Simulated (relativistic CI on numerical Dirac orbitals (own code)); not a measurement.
## What each ingredient does to the levels of Ts XCI

Base calculation: Dirac-Coulomb-Breit CI, orbitals from a KLI potential per configuration, QED by a radiative potential, unscaled Slater integrals.

Configurations in the expansion (outside the closed core [Ne]): 3s2.3p6.3d9, 3s2.3p5.3d10, 3s.3p6.3d10, 3s2.3p6.3d8.4s, 3s2.3p6.3d8.4p, 3s2.3p6.3d8.4d, 3s2.3p4.3d10.4s, 3s2.3p5.3d9.4s, 3s2.3p6.3d7.4s2, 3s2.3p6.3d8.4f, 3s2.3p4.3d10.4p, 3s2.3p6.3d7.4s.4p, 3s2.3p5.3d9.4p, 3s2.3p4.3d10.4d, 3s2.3p6.3d7.4s.4d, 3s2.3p6.3d8.5s. Levels of other configurations are missing.

Variants: (1) Breit term removed; (2) QED terms removed. Shifts of the energy above 3s2.3p6.3d9 2D_5/2, in eV, for the lowest level and the first level of each name with at least 55 % of one term (blank where a level changes its place among those of its configuration and J or its character, or is not in the variant):

```tsv
Level	Base	Δ(1)	Δ(2)
3s2.3p6.3d9 2D_5/2	0.00	0.00	0.00
3s2.3p6.3d9 2D_3/2	583.98	+8.37	-1.03
3s2.3p5.3d10 2P°_3/2	1304.35	+10.88	+6.25
3s2.3p6.3d8.4s 4F_9/2	4257.94	+3.28	-9.98
3s2.3p6.3d8.4s 2F_7/2	4264.82	+2.62	-9.96
3s2.3p6.3d8.4s 2S_1/2	4319.09	-4.77	-9.95
3s2.3p6.3d8.4p 2P°_1/2	4527.48	-13.80	-2.98
3s2.3p6.3d8.4s 4F_7/2	4842.90	+10.76	-10.98
3s2.3p6.3d8.4s 4F_5/2	4845.25	+10.02	-10.97
3s2.3p6.3d8.4s 2G_9/2	4866.33	+14.38	-10.98
3s2.3p6.3d8.4s 2G_7/2	4868.79	+13.44	-10.97
3s2.3p6.3d8.4s 2P_1/2	4877.50	+5.94	-10.96
3s2.3p5.3d10 2P°_1/2	4879.65	+48.00	+8.15
3s2.3p6.3d8.4p 2H°_9/2	5074.15	+6.14	-3.99
```

At this charge energies of transitions that change n are usually good to better than 1 %, and those within a shell (Δn = 0) to a few per cent.

Ionisation energy from the two ground configurations alone: base 13898.6 eV; Breit term removed 13917.5 eV.

LS names give the leading component of a level, which can be under half, so a name can repeat, a term be missing and a line seem to break the LS rules.

Run times: 3 timed runs behind this took 0.68 to 1.1 s of wall time each, on one thread (processor not recorded).
